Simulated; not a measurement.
`[F][GeH2][SiH2]S` and `C[SiH2][GeH2][F]` differ in one atom or group.

PBE0-D4/def2-TZVP geometries, multiplicity 1. Each molecule was computed in one conformer, which needn't be the lowest.

Scalar relativity is left out up to krypton.

| property | `[F][GeH2][SiH2]S` |
| --- | --- |
| size of the dipole moment (B3LYP/def2-TZVPP) / D | 2.60 |
| size of the dipole moment (PBE/def2-TZVPP) / D | 2.43 |
| LUMO energy (ωB97M-V/def2-TZVPP) / eV | 1.10 |
| LUMO energy (B3LYP/def2-TZVPP) / eV | -0.94 |
| HOMO energy (PBE0/def2-TZVPP) / eV | -7.51 |
| LUMO energy (PBE/def2-TZVPP) / eV | -1.58 |

What does the change do to each property? (An estimate is asked.)

The program gave:
```csv
property,`C[SiH2][GeH2][F]`,shift
size of the dipole moment (B3LYP/def2-TZVPP) / D,2.29,-0.31
size of the dipole moment (PBE/def2-TZVPP) / D,2.14,-0.29
LUMO energy (ωB97M-V/def2-TZVPP) / eV,1.26,0.16
LUMO energy (B3LYP/def2-TZVPP) / eV,-0.74,0.20
HOMO energy (PBE0/def2-TZVPP) / eV,-8.11,-0.60
LUMO energy (PBE/def2-TZVPP) / eV,-1.36,0.22
```

With PBE0 the HOMO falls by 0.60 eV and the LUMO rises by 0.22 eV, so the gap widens by about 0.82 eV. PBE moves the HOMO by -0.56 eV and ωB97M-V by -0.56 eV. Dipoles are sizes alone; their direction can turn.

B3LYP here is the variant with VWN-RPA as its local correlation; programs differ in this.

Positive LUMOs are unbound, so they and the gaps depend on the basis.

Wall-clock times of runs on species here (9 to 11 atoms): PBE0-D4/def2-TZVPP single point (2 runs), 2.6 to 2.8 s each; B97M-V/def2-TZVPP single point, 10 s; wB97M-V/def2-TZVPP single point (2 runs), 9 to 11 s each; PBE0-D4/def2-TZVP relaxation (2 runs), 35 to 41 s each; PBE0-D4/def2-TZVP vibrational analysis, 2.4 min. They ran on 4 threads of AMD EPYC 7R43 or Arm Neoverse V2 (where recorded). Some hosts were shared with other jobs. The program was a development build.
